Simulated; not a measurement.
Harmonic frequencies (cm⁻¹) at PBE0-D4/def2-TZVP from the program: 28, 67, 74, 79, 116, 240, 254, 382, 559, 1102, 1169, 1196, 1476, 1488, 1498, 3003, 3068, 3084.

Each molecule was computed in one conformer, which needn't be the lowest.

(1) Which molecule is it?
A. `[CH3][InH][C]#N`
B. `[CH3][In]([NH2])[OH]`
C. `C[O][In]([Cl])[Br]`
D. `O=C=[N][In]([Cl])[Cl]`

Results:

(1) C.

Wall-clock times of runs on species here: PBE0-D4/def2-TZVP vibrational analysis (4 runs), 89 s to 2.2 min each. They ran on 2 to 4 threads of AMD EPYC 7R13 or Arm Neoverse V2, plus one NVIDIA H100 GPU for one of the runs. Shared hosts and GPUs; development build.
